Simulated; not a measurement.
Isolated molecules relaxed with PBE0-D4/def2-TZVP; ΔE leaves out vibrations. CCSD(T)/CBS adds triple-zeta CCSD(T) − MP2 to the extrapolated MP2 energy (def2 sets, frozen cores). DFT in def2-TZVPP. B3LYP here is the variant with VWN-RPA as its local correlation; programs differ in this. For Ge outer-core shells are correlated without core-valence functions, which leaves a few kJ/mol of doubt a bond. Scalar relativity is left out up to krypton. Each species was taken in one conformer, which may not be the lowest.

Reaction (formal exchange of groups at a C–B bond): `CBB(C)F` + `[CH3][GeH]([F])[Cl]` → `[CH3][Ge]([CH3])([F])[Cl]` + `BB(C)F`

Q: Is it downhill or uphill in electronic energy at CCSD(T)/CBS, and by how much? (Best estimate.)

A: the program gave: Nearly level: ΔE = -0.5 kcal/mol.

Q: What do these levels give: PBE-D4, B3LYP-D4, ωB97M-V, PBE0, SCS-MP2/def2-QZVPP, MP2/CBS(def2)? (Best estimate.)

A: The calculation gave: PBE-D4 1.6, B3LYP-D4 0.5, ωB97M-V 0.4, PBE0 1.5, SCS-MP2/def2-QZVPP -0.9, MP2/CBS(def2) -1.1 kcal/mol.

Largest T1 diagnostic among the species: 0.012.

The D4 term adds −0.8 kcal/mol with B3LYP and −0.4 kcal/mol with PBE0; it sums over pairs of atoms, weighted by their polarisabilities, and B3LYP, whose exchange is more repulsive, gets the larger term.

Wall times of runs on species here (8 to 12 atoms): PBE-D4/def2-TZVPP single point (4 runs), 1.9 to 4 s each; PBE0-D4/def2-TZVP vibrational analysis (2 runs), 75 to 97 s each. They ran on 2 to 4 threads of various AMD EPYC and Arm Neoverse processors (where recorded). Some hosts were shared, and the program was a development build.
